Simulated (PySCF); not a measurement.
**Nuclear repulsion and electron count by hand**

System: O$_{3}$S, charge -1, doublet, at a GFN2-xTB geometry (a state made from the parent by changing its charge; the spin is typed, not shown lowest). Level: CCSD(T)/def2-SVP in PySCF. Sums are taken with unrounded values, so a last digit can differ.

Coordinates (Å):

```
atom         x         y         z
----  --------  --------  --------
O1    -0.69439  -1.24941  -0.21223
S2    -0.00917  -0.00458   0.24346
O3    -0.72815   1.23702  -0.16678
O4     1.44088   0.02154  -0.10792
```

Work out the nuclear repulsion energy and the numbers of alpha and beta electrons.

In atomic units each pair adds Z_i Z_j / r_ij, with r in bohr (1 bohr = 0.529177 Å).
| pair | r (Å) | r (bohr) | Z_i Z_j | term (Eh) |
|---|---|---|---|---|
| O1-S2 | 1.4922 | 2.8199 | 128 | 45.3911 |
| O1-O3 | 2.4871 | 4.6999 | 64 | 13.6173 |
| O1-O4 | 2.4871 | 4.6999 | 64 | 13.6173 |
| S2-O3 | 1.4922 | 2.8199 | 128 | 45.3911 |
| S2-O4 | 1.4922 | 2.8199 | 128 | 45.3911 |
| O3-O4 | 2.4871 | 4.6999 | 64 | 13.6173 |
The sum is 177.0254 Eh; PySCF gives 177.0254 Eh. The atomic numbers add up to 40, so at charge -1 there are 41 electrons; multiplicity 2 means 1 unpaired, so 21 alpha and 20 beta.
